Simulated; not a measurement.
`B[N]([GeH3])CC` + H₂ → `B[N](C)[GeH3]` + CH₄ at 700 K and 1 bar (hydrogenolysis of a C–C bond).

Gas-phase electronic energies from the program, PBE0-D4/def2-TZVP geometries. CCSD(T)/CBS is the MP2 limit (def2-TZVPP, def2-QZVPP) plus CCSD(T) − MP2 in def2-TZVPP, frozen cores. This one scheme is used for every species. For Ge outer-core shells are correlated without core-valence functions, which leaves a few kJ/mol of doubt a bond. Scalar relativity is left out up to krypton. Each species was taken in one conformer, which may not be the lowest.

```csv
species,CCSD(T)/CBS energy (Eh),H − E (kJ/mol),S (J/(mol·K))
`B[N]([GeH3])CC`,-2237.76001,406.2,513.1
H₂,-1.17544,46.8,155.3
`B[N](C)[GeH3]`,-2198.49616,314.6,455.1
CH₄,-40.46206,145.9,224.0
```

H − E and S are ideal-gas, rigid-rotor, harmonic terms from PBE0-D4/def2-TZVP, for one conformer and one mirror image of each species. For small species the MP2-based limit differs from directly extrapolated CCSD(T) by up to some mEh (0.8 for H₂); such offsets cancel only in part. 1 Eh = 2625.50 kJ/mol, R = 8.31446 J/(mol·K).

By hand: ΔE, ΔH, ΔS and ΔG.

ΔE = (-2198.49616) + (-40.46206) − (-2237.76001) − (-1.17544) = -0.02277 Eh = -59.8 kJ/mol. Δ(H − E) = 314.6 + 145.9 − 406.2 − 46.8 = 7.5, so ΔH = -52.3 kJ/mol. ΔS = 455.1 + 224.0 − 513.1 − 155.3 = 10.7 J/(mol·K). ΔG = -52.3 − 700 × (10.7)/1000 = -59.8 kJ/mol.

By hand: the equilibrium constant, and the temperature at which ΔG would vanish if ΔH and ΔS stayed fixed.

log₁₀ K = −ΔG/(RT ln 10) = 4.5. ΔH and −TΔS have one sign here, so there is no such temperature.

The number of gas molecules stays the same, so ΔS is small and ΔH decides. A doubt of 5 kJ/mol in ΔE shifts log₁₀ K by 0.4 here. Other conformers and mirror images would add mixing entropy, several J/(mol·K) or more a flexible species. Modes under 60 cm⁻¹, often nearly free rotors, make the harmonic entropy too high. These are equilibria of isolated gas molecules and say nothing of rates. Largest T1 diagnostic: 0.013 (customary marks: 0.02 for closed shells, 0.045 for open ones).

ΔS is within the doubt of such terms, so its sign, and with it that verdict, could turn.

Wall-clock times of runs on species here (2 to 15 atoms): CCSD(T)/def2-TZVPP single point (4 runs), 0.1 to 12 s each on 2 threads, plus one NVIDIA H100 GPU for 2 of the runs; CCSD(T)/def2-QZVPP single point (2 runs), 0.15 to 4.8 s each on 2 threads; PBE0-D4/def2-TZVP relaxation (4 runs), 0.15 to 23 s each on 2 threads, plus one NVIDIA H100 GPU for 2 of the runs; PBE0-D4/def2-TZVP vibrational analysis (4 runs), 0.15 s to 2.6 min each on 2 threads, plus one NVIDIA H100 GPU for 2 of the runs. The processor was AMD EPYC 7R13 (where recorded). Some hosts and some GPUs were shared, so the times are rough. The program was a development build.
